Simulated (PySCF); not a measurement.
**Electric field gradients and quadrupole coupling constants**

Compound: Cu(NCMe)(vinyl), C4H6CuN (singlet state).
Structure used (PBE0-D3(BJ)/def2-SVP), in Å, numbered top down from 1:
```xyz
12
C4H6CuN angstrom
Cu    -0.0355   -0.2845   -0.9002
N     -0.0220   -0.2831    0.9765
C     -0.0125   -0.2760    2.1315
C      0.0029   -0.2663    3.5784
H     -0.4505   -1.1905    3.9653
H     -0.5655    0.5968    3.9543
H      1.0386   -0.1975    3.9419
C     -0.0499   -0.2834   -2.7937
C      0.0895    0.7932   -3.5855
H     -0.1820   -1.2309   -3.3449
H      0.2299    1.8072   -3.1879
H      0.0726    0.7321   -4.6848
```

Field gradients from the PBE0/pcSseg-1 (pcSseg-2 on Cu) density (PySCF, non-relativistic), principal values in atomic units, ordered |Vxx| ≤ |Vyy| ≤ |Vzz|:

```
atom     Vxx     Vyy      Vzz
 Cu1  0.4941  0.5487  -1.0428
  N2  0.3045  0.3055  -0.6100
```

Find the asymmetry η = (Vxx − Vyy)/Vzz and the couplings χ = eQV/h (234.96 MHz × Q in barn × V in au), with Q(63Cu) = −0.22 b, Q(14N) = 0.02044 b.

```
atom                  environment  nucleus     η  χzz (MHz)  χxx (MHz)  χyy (MHz)
 Cu1     copper bonded to C and N     63Cu  0.05      53.90     -25.54     -28.36
  N2  nitrogen bonded to C and Cu      14N  0.00     -2.930      1.462      1.467
```

The gradient is axial or nearly so (η below 0.05) at N2. The tensor is traceless: Vxx + Vyy + Vzz = 0.

What is Vzz at Cu1 in SI units (1 au = 9.71736 × 10²¹ V/m²)?

-1.0428 au = -10.133 × 10²¹ V/m².

What couplings would deuterons (Q(2H) = 0.00286 b) have in place of the hydrogens, at this geometry?

```json
{"atom": "H5", "bonded to": "C4", "bond length (Å)": "1.100", "Vzz (au)": "0.2855", "η": "0.05", "χzz (kHz)": "192"}
{"atom": "H6", "bonded to": "C4", "bond length (Å)": "1.100", "Vzz (au)": "0.2855", "η": "0.05", "χzz (kHz)": "192"}
{"atom": "H7", "bonded to": "C4", "bond length (Å)": "1.100", "Vzz (au)": "0.2853", "η": "0.05", "χzz (kHz)": "192"}
{"atom": "H10", "bonded to": "C8", "bond length (Å)": "1.104", "Vzz (au)": "0.2969", "η": "0.00", "χzz (kHz)": "200"}
{"atom": "H11", "bonded to": "C9", "bond length (Å)": "1.098", "Vzz (au)": "0.3038", "η": "0.06", "χzz (kHz)": "204"}
{"atom": "H12", "bonded to": "C9", "bond length (Å)": "1.101", "Vzz (au)": "0.2982", "η": "0.06", "χzz (kHz)": "200"}
```

Geometry: PBE0-D3(BJ)/def2-SVP; no solvent, vibrations or thermal averaging. With so small a basis the couplings can be 20 % off. Field gradients at transition-metal nuclei can change strongly with the functional.

Time and hardware: the PBE0/pcSseg-1 Cu:pcSseg-2 NMR shielding run behind this (12 atoms in its input) took 32 s on one thread of Arm Neoverse V1, with a peak memory of 1 GiB. The host was shared, so the time is rough.
